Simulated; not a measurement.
Trend from Ac4+ to Lr4+: ionisation energy by Delta-SCF between NIST ground configurations, and size. Method: scalar-relativistic Kohn-Sham, PBE, spin-polarised, spherical densities, finite nucleus; open shells are filled with parallel spins first (spin-orbit coupling, left out, can overturn this in heavy ions); Fermi nuclear charge, rms radius of each element as measured or else 0.836 A^(1/3) + 0.57 fm; computed with a radial shooting solver on a logarithmic mesh with Libxc functionals.

| species | configuration | configuration of the ion | IE (eV) | NIST (eV) | kind | r at 0.001 e/bohr^3 (bohr) |
|---|---|---|---|---|---|---|
| Ac4+ | [Hg] 6p5 | [Hg] 6p4 | 57.559 | 55 | theory | 3.53 |
| Th4+ | [Rn] | [Hg] 6p5 | 60.790 | 58 | theory | 3.50 |
| Pa4+ | [Rn] 5f1 | [Rn] | 45.617 | 44.3 | theory | 3.46 |
| U4+ | [Rn] 5f2 | [Rn] 5f1 | 47.890 | 46 | theory | 3.43 |
| Np4+ | [Rn] 5f3 | [Rn] 5f2 | 50.043 | 48 | theory | 3.39 |
| Pu4+ | [Rn] 5f4 | [Rn] 5f3 | 52.097 | 49 | theory | 3.35 |
| Am4+ | [Rn] 5f5 | [Rn] 5f4 | 54.063 | 50 | theory | 3.32 |
| Cm4+ | [Rn] 5f6 | [Rn] 5f5 | 55.952 | 51 | theory | 3.28 |
| Bk4+ | [Rn] 5f7 | [Rn] 5f6 | 57.774 | 56 | theory | 3.25 |
| Cf4+ | [Rn] 5f8 | [Rn] 5f7 | 55.041 | 52 | theory | 3.22 |
| Es4+ | [Rn] 5f9 | [Rn] 5f8 | 56.980 | 54 | theory | 3.19 |
| Fm4+ | [Rn] 5f10 | [Rn] 5f9 | 58.840 | 55 | theory | 3.16 |
| Md4+ | [Rn] 5f11 | [Rn] 5f10 | 60.631 | 54 | theory | 3.13 |
| No4+ | [Rn] 5f12 | [Rn] 5f11 | 62.358 | 60 | theory | 3.10 |
| Lr4+ | [Rn] 5f13 | [Rn] 5f12 | 64.028 | 56 | theory | 3.07 |

Reference values: NIST Atomic Spectra Database (exp. = measured, semi-emp. = semi-empirical, theory = theoretical value adopted there). Open shells are spherical and high-spin; term and fine-structure splittings are not resolved. Spin-orbit splitting is averaged out at the scalar-relativistic level.

Time and hardware: 30 timed runs behind this took 0.37 to 0.44 s of wall time each (median 0.43 s), on one thread (processor not recorded).
